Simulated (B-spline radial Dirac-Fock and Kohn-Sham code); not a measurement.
## Magnetic form factor of the 4f shell of Po³²⁺

System: the Po³²⁺ ion in the configuration [Kr] 4d10 4f6.

The run's input, task.json:

```json
{"items": [{
  "Z": 84,
  "q": 32,
  "cfg": [[1, 0, 2], [2, 0, 2], [2, 1, 6], [3, 0, 2], [3, 1, 6], [3, 2, 10], [4, 0, 2], [4, 1, 6], [4, 2, 10], [4, 3, 6]],
  "A": 209,
  "rrms": 5.5628,
  "do": ["scatter"],
  "s": [0.0, 0.05, 0.1, 0.15, 0.2, 0.25, 0.3, 0.35, 0.4, 0.45, 0.5, 0.6, 0.7, 0.8, 0.9, 1.0, 1.1, 1.2, 1.4, 1.6, 1.8, 2.0, 2.5, 3.0, 3.5, 4.0, 5.0, 6.0],
  "pz": [0, 0.1, 0.2, 0.3, 0.4, 0.5, 0.6, 0.8, 1.0, 1.2, 1.4, 1.6, 1.8, 2.0, 2.5, 3.0, 4.0, 5.0, 7.0, 10.0, 15.0, 20.0, 30.0, 40.0, 60.0, 100.0],
  "hv_scatter": [5000, 8047.8, 17479.3, 30000, 50000, 100000, 200000, 500000]
}]}
```

Launch: `python xray_run.py task.json out`

Method: Dirac-Fock densities. Computed with a radial B-spline solver. ⟨j_K⟩ is the integral of the 4f radial density with the spherical Bessel function j_K(4πsr), s = sin θ/λ.

```
s (Å⁻¹)    ⟨j0⟩    ⟨j2⟩    ⟨j4⟩    ⟨j6⟩
      0  1.0000  0.0000  0.0000  0.0000
   0.05  0.9972  0.0011  0.0000  0.0000
    0.1  0.9887  0.0045  0.0000  0.0000
   0.15  0.9748  0.0100  0.0000  0.0000
    0.2  0.9556  0.0176  0.0001  0.0000
   0.25  0.9315  0.0270  0.0003  0.0000
    0.3  0.9028  0.0380  0.0006  0.0000
   0.35  0.8700  0.0505  0.0011  0.0000
    0.4  0.8336  0.0640  0.0018  0.0000
   0.45  0.7941  0.0784  0.0028  0.0001
    0.5  0.7521  0.0933  0.0042  0.0001
    0.6  0.6628  0.1236  0.0080  0.0003
    0.7  0.5702  0.1525  0.0134  0.0008
    0.8  0.4782  0.1782  0.0207  0.0015
    0.9  0.3903  0.1993  0.0295  0.0027
      1  0.3092  0.2149  0.0395  0.0045
    1.1  0.2366  0.2245  0.0504  0.0069
    1.2  0.1735  0.2284  0.0617  0.0100
    1.4  0.0763  0.2209  0.0832  0.0183
    1.6  0.0143  0.1985  0.1005  0.0285
```

Radial moments of the shell: ⟨r²⟩ = 0.1540, ⟨r⁴⟩ = 0.03868, ⟨r⁶⟩ = 0.01448 in powers of bohr.
